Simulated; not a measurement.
Program: an electronic-structure code. Geometries: PBE0-D4/def2-TZVP. ΔE: electronic, gas phase. CCSD(T)/CBS is the MP2 limit (def2-TZVPP, def2-QZVPP) plus CCSD(T) − MP2 in def2-TZVPP, frozen cores. This one scheme is used for every species. Functionals use def2-TZVPP. Each species was taken in one conformer, which may not be the lowest.

Reaction (substitution at a C–C bond): `CCCBS` + `C=CS` → `C=CSCC` + `CBS`

Problem. Is it downhill or uphill in electronic energy at CCSD(T)/CBS, and by how much? (An estimate is asked.)

Solution. The program gave: Downhill: ΔE = -3.4 kcal/mol.

Problem. What do these levels give: PBE0-D4, ωB97X-V, B2PLYP, SCS-MP2/def2-TZVPP, MP2/def2-QZVPP, CCSD/CBS(def2)? (Best estimate.)

Solution. The program gave: PBE0-D4 -3.8, ωB97X-V -3.3, B2PLYP -4.0, SCS-MP2/def2-TZVPP -3.4, MP2/def2-QZVPP -4.2, CCSD/CBS(def2) -2.9 kcal/mol.

Largest T1 diagnostic among the species: 0.013.

Wall-clock time of a run on species here: CCSD(T)/def2-QZVPP single point, 5.6 min. It ran on 4 threads of Intel Xeon Platinum 8488C. Shared host; development build.
